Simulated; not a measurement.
The numbers below are computed, except where a source is named.
He I, 2 electrons, occupied as 1s1.5 2p0.5 (fractional occupations, a model configuration). Code: a radial shooting solver on a logarithmic mesh with Libxc functionals. Model: scalar-relativistic Kohn-Sham, PBE, spin-polarised, spherical densities, finite nucleus; open shells are filled with parallel spins first; Gaussian nuclear charge, rms radius 1.6755 fm.

Unscreened Slater integrals over Kohn-Sham orbitals (hartree). They are taken over the spin-up orbitals.

| integral | value |
|---|---|
| F0(2p,2p) | 0.12992 |
| F2(2p,2p) | 0.062327 |
| F0(2p,1s) | 0.18083 |
| G1(2p,1s) | 0.0069425 |
| F0(1s,1s) | 1.1270 |

Derived for the open shells (J is the average intra-shell exchange parameter used in DFT+U). 2p: J = F2/5 = 0.01247 hartree.

Time and hardware: the run behind this took 0.79 s of wall time on one thread (processor not recorded).
